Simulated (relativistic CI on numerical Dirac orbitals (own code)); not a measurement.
Computed by Dirac-Coulomb-Breit CI, orbitals from a KLI potential per configuration, a model potential for QED, unscaled Slater integrals (own radial code, finite nucleus).

The strongest absorption lines from the ground level of an ion, among the configurations computed and to levels below about 732 eV (vacuum wavelength in nm, gf): 1.7026 (0.33), 3.6042 (6.1), 3.6112 (11), 3.6178 (0.84), 3.6270 (7.6), 4.4296 (0.41), 4.4491 (0.49), 4.4960 (0.23).

**Question.** Which ion is it?
A. Pt XXXIV
B. Th XLVI
C. Rn XLIV
D. Rn XLII

**Answer.** D. Rn XLII has 45 electrons and the ground level 4s2.4p6.4d9 2D_5/2; the strongest line goes to 4s2.4p6.4d8.4f 2F°_7/2. The pattern of lines fixes the number of electrons, and along that sequence the line energies rise steadily with the charge (about as its square where n changes within one kind of shell, about linearly where n is kept but much faster in heavy ions where fine structure, which grows about as Z⁴, sets the gap, and irregularly where shells cross), which fixes Z. Configurations outside the model, such as inner-shell arrays, can give stronger lines. At this charge energies of transitions that change n are usually good to better than 1 %, and those within a shell (Δn = 0) to a few per cent.

LS names give the leading component of a level, which can be under half, so a name can repeat, a term be missing and a line seem to break the LS rules.

Time and hardware: the calculation behind this took 1.3 s (wall time) on one thread of Arm Neoverse N1. The host was shared, so the time is rough.
